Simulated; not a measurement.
No23+, configuration [Xe] 4f14 5d10 6s1.

All-electron calculation, scalar-relativistic Kohn-Sham, PBE, spin-polarised, spherical densities, finite nucleus; open shells are filled with parallel spins first (spin-orbit coupling, left out, can overturn this in heavy ions); Fermi nuclear charge, rms radius 5.9 fm (estimated from 0.836 A^(1/3) + 0.57 fm). Program: a radial shooting solver on a logarithmic mesh with Libxc functionals.

Energy parts (hartree):
part                       energy
total                 -36358.4996
kinetic                44975.6484
electron-nucleus      -92400.2502
Hartree                11613.9579
exchange-correlation    -547.8555

Orbitals (lengths in bohr, moments of r in powers of bohr):
orbital,occ.,eigenvalue (hartree),<r^2>,<1/r>,<r>,<r^4>
1s up,1,-5531.083,0.0001927,149.8,0.01161,1.106e-07
1s down,1,-5531.076,0.0001927,149.8,0.01161,1.106e-07
2s up,1,-1094.573,0.002838,35.39,0.04870,0.00001432
2s down,1,-1094.570,0.002838,35.39,0.04870,0.00001432
2p up,3,-875.6740,0.002707,27.63,0.04692,0.00001474
2p down,3,-875.6704,0.002707,27.63,0.04692,0.00001474
3s up,1,-300.6934,0.01824,12.89,0.1261,0.0005032
3s down,1,-300.6896,0.01824,12.89,0.1261,0.0005032
3p up,3,-241.2939,0.02050,10.75,0.1328,0.0006575
3p down,3,-241.2901,0.02050,10.75,0.1328,0.0006575
3d up,5,-197.8068,0.01725,9.834,0.1216,0.0005165
3d down,5,-197.8031,0.01725,9.834,0.1216,0.0005165
4s up,1,-95.93242,0.08205,5.667,0.2697,0.009584
4s down,1,-95.92681,0.08204,5.667,0.2697,0.009582
4p up,3,-76.54730,0.09873,4.832,0.2950,0.01409
4p down,3,-76.54105,0.09872,4.832,0.2950,0.01409
4d up,5,-59.94007,0.1062,4.359,0.3041,0.01708
4d down,5,-59.93318,0.1062,4.359,0.3041,0.01708
4f up,7,-43.44999,0.09844,4.026,0.2917,0.01647
4f down,7,-43.44325,0.09842,4.027,0.2917,0.01646
5s up,1,-37.23150,0.3176,2.696,0.5337,0.1384
5s down,1,-37.21780,0.3174,2.697,0.5335,0.1381
5p up,3,-30.67397,0.3973,2.321,0.5962,0.2178
5p down,3,-30.65559,0.3966,2.323,0.5957,0.2169
5d up,5,-24.51903,0.4849,2.039,0.6567,0.3308
5d down,5,-24.49161,0.4834,2.043,0.6557,0.3287
6s up,1,-18.95791,1.020,1.453,0.9595,1.382
6s down,0,-18.88711,1.019,1.453,0.9592,1.380

The highest occupied level is 6s up at -515.87 eV. Spin moment in Bohr magnetons: 1.

Timing: the run behind this took 0.28 s of wall time on one thread (processor not recorded).
